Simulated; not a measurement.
Born–Oppenheimer molecular dynamics of ClH5Sn (7 atoms, charge 0, multiplicity 1). It starts at the highest image of a converged band. Of that band: Neighbouring images differ by up to 1.3 eV, so the band resolves the path poorly. A vibrational analysis at the climbing image gives 2 clearly imaginary modes (1073i, 139i cm⁻¹): a point of higher order, so a lower path passes nearby.

Method: RKS B3LYP-D4/def2-mTZVP.

```yaml
ensemble: NVE (velocity Verlet)
time_step: 0.5 fs
steps_asked: 200
starting_velocities_drawn_for: 100 K
seed: 11390
```

Frames 0.5 fs apart, positions in Å, forces in eV/Å.

Velocities at 0 fs (Å/ps):

```
Sn -0.28 -0.05 0.29
Cl 0.30 -0.19 -0.72
H 25.33 7.88 14.40
H -0.76 -2.20 -6.83
H -5.05 1.51 -1.89
H 3.15 0.22 -12.70
H 0.24 4.99 -2.03
```

```xyz
7
Properties=species:S:1:pos:R:3:forces:R:3 time_fs=0 energy_less_start_eV=0.000 T=100
Sn -0.243 0.000 -0.227 0.00 0.00 -0.01
Cl 0.010 0.000 2.732 0.00 0.00 -0.01
H 1.444 0.000 0.001 0.00 0.00 0.00
H -0.798 1.450 -0.945 0.01 -0.01 0.00
H -0.798 -1.450 -0.945 0.01 0.01 0.00
H -1.837 0.000 0.959 0.00 0.00 0.00
H -1.334 0.000 1.743 -0.01 0.00 0.01
7
Properties=species:S:1:pos:R:3:forces:R:3 time_fs=0.5 energy_less_start_eV=0.002 T=98
Sn -0.243 0.000 -0.227 0.17 0.00 0.00
Cl 0.011 0.000 2.732 -0.03 0.00 -0.02
H 1.456 0.004 0.008 -0.19 -0.01 -0.03
H -0.799 1.449 -0.948 0.01 -0.01 0.00
H -0.801 -1.449 -0.946 0.02 0.01 0.00
H -1.835 0.000 0.952 0.00 0.01 0.04
H -1.334 0.003 1.742 0.01 -0.01 0.01
7
Properties=species:S:1:pos:R:3:forces:R:3 time_fs=1 energy_less_start_eV=0.006 T=91
Sn -0.243 0.000 -0.226 0.33 0.01 0.00
Cl 0.011 0.000 2.732 -0.06 0.00 -0.03
H 1.469 0.008 0.015 -0.36 -0.01 -0.07
H -0.799 1.447 -0.952 0.02 -0.02 0.00
H -0.803 -1.448 -0.947 0.04 0.01 0.01
H -1.833 0.000 0.946 0.01 0.01 0.08
H -1.333 0.005 1.741 0.02 -0.01 0.00
7
Properties=species:S:1:pos:R:3:forces:R:3 time_fs=1.5 energy_less_start_eV=0.012 T=81
Sn -0.243 0.000 -0.226 0.47 0.02 0.00
Cl 0.011 0.000 2.731 -0.09 0.01 -0.03
H 1.480 0.012 0.022 -0.51 -0.02 -0.10
H -0.799 1.446 -0.955 0.03 -0.02 0.01
H -0.806 -1.447 -0.948 0.05 0.01 0.01
H -1.832 0.000 0.940 0.01 0.02 0.12
H -1.333 0.007 1.740 0.04 -0.02 0.00
7
Properties=species:S:1:pos:R:3:forces:R:3 time_fs=2 energy_less_start_eV=0.020 T=70
Sn -0.244 0.000 -0.226 0.59 0.02 0.00
Cl 0.011 0.000 2.731 -0.12 0.01 -0.04
H 1.490 0.016 0.029 -0.64 -0.02 -0.13
H -0.799 1.445 -0.958 0.04 -0.02 0.01
H -0.808 -1.446 -0.949 0.07 0.01 0.01
H -1.830 0.001 0.934 0.01 0.02 0.15
H -1.333 0.010 1.739 0.05 -0.02 0.00
7
Properties=species:S:1:pos:R:3:forces:R:3 time_fs=2.5 energy_less_start_eV=0.028 T=57
Sn -0.244 0.000 -0.226 0.69 0.03 0.00
Cl 0.011 -0.001 2.731 -0.15 0.01 -0.04
H 1.499 0.019 0.035 -0.75 -0.03 -0.16
H -0.800 1.444 -0.962 0.05 -0.02 0.01
H -0.810 -1.446 -0.949 0.08 0.01 0.01
H -1.829 0.001 0.929 0.01 0.03 0.18
H -1.333 0.012 1.738 0.06 -0.03 0.00
7
Properties=species:S:1:pos:R:3:forces:R:3 time_fs=3 energy_less_start_eV=0.036 T=45
Sn -0.244 0.000 -0.226 0.77 0.04 -0.01
Cl 0.011 -0.001 2.730 -0.17 0.01 -0.04
H 1.506 0.023 0.041 -0.83 -0.04 -0.18
H -0.800 1.442 -0.965 0.05 -0.02 0.01
H -0.812 -1.445 -0.950 0.09 0.01 0.01
H -1.827 0.001 0.924 0.01 0.03 0.21
H -1.332 0.015 1.737 0.08 -0.04 0.01
7
Properties=species:S:1:pos:R:3:forces:R:3 time_fs=3.5 energy_less_start_eV=0.042 T=35
Sn -0.244 0.000 -0.226 0.82 0.05 -0.02
Cl 0.011 -0.001 2.730 -0.19 0.01 -0.04
H 1.510 0.027 0.046 -0.89 -0.04 -0.19
H -0.799 1.441 -0.969 0.06 -0.02 0.01
H -0.814 -1.444 -0.951 0.10 0.01 0.01
H -1.825 0.002 0.919 0.01 0.04 0.23
H -1.331 0.017 1.736 0.09 -0.04 0.01
7
Properties=species:S:1:pos:R:3:forces:R:3 time_fs=4 energy_less_start_eV=0.047 T=28
Sn -0.244 0.000 -0.226 0.85 0.05 -0.03
Cl 0.011 -0.001 2.729 -0.21 0.01 -0.04
H 1.513 0.030 0.052 -0.93 -0.05 -0.21
H -0.799 1.440 -0.972 0.06 -0.02 0.01
H -0.815 -1.443 -0.952 0.11 0.00 0.01
H -1.823 0.002 0.915 0.01 0.04 0.24
H -1.331 0.019 1.735 0.11 -0.05 0.02
7
Properties=species:S:1:pos:R:3:forces:R:3 time_fs=4.5 energy_less_start_eV=0.050 T=24
Sn -0.244 0.000 -0.225 0.87 0.06 -0.04
Cl 0.011 -0.001 2.729 -0.23 0.01 -0.04
H 1.514 0.034 0.056 -0.94 -0.06 -0.22
H -0.799 1.438 -0.975 0.06 -0.01 0.01
H -0.816 -1.442 -0.953 0.12 0.00 0.01
H -1.821 0.003 0.912 0.01 0.05 0.26
H -1.329 0.021 1.734 0.12 -0.05 0.03
7
Properties=species:S:1:pos:R:3:forces:R:3 time_fs=5 energy_less_start_eV=0.050 T=24
Sn -0.244 0.000 -0.225 0.86 0.07 -0.06
Cl 0.011 -0.001 2.729 -0.24 0.01 -0.03
H 1.512 0.037 0.060 -0.93 -0.06 -0.22
H -0.798 1.437 -0.978 0.06 -0.01 0.01
H -0.817 -1.441 -0.954 0.12 -0.01 0.01
H -1.820 0.003 0.909 0.00 0.05 0.26
H -1.328 0.023 1.733 0.13 -0.05 0.04
7
Properties=species:S:1:pos:R:3:forces:R:3 time_fs=5.5 energy_less_start_eV=0.047 T=27
Sn -0.244 0.000 -0.225 0.83 0.07 -0.09
Cl 0.011 -0.001 2.728 -0.25 0.02 -0.02
H 1.508 0.040 0.064 -0.90 -0.07 -0.22
H -0.797 1.435 -0.982 0.06 -0.01 0.01
H -0.818 -1.440 -0.954 0.13 -0.01 0.01
H -1.818 0.004 0.907 0.00 0.05 0.27
H -1.326 0.024 1.732 0.14 -0.06 0.05
```

Of the whole run (100 fs, mean temperature of the second half 1722 K): The conserved energy stayed within 0.21 meV per atom of its start (net change 0.041 meV per atom), so the integration is sound. The kinetic energy rose, since the run started high on the potential surface and went downhill. It ends in pieces (ClH + H4Sn), so much of that is their flight and rotation, not heat. A run of 0.1 ps of so small a system gives no equilibrium averages. The orbitals stay closed-shell, which can raise the energy where a bond breaks towards radicals; this wasn't checked here.

The run took 9.8 min on 1 thread of Arm Neoverse V1, with other jobs on the host, peak memory 0.14 GiB.
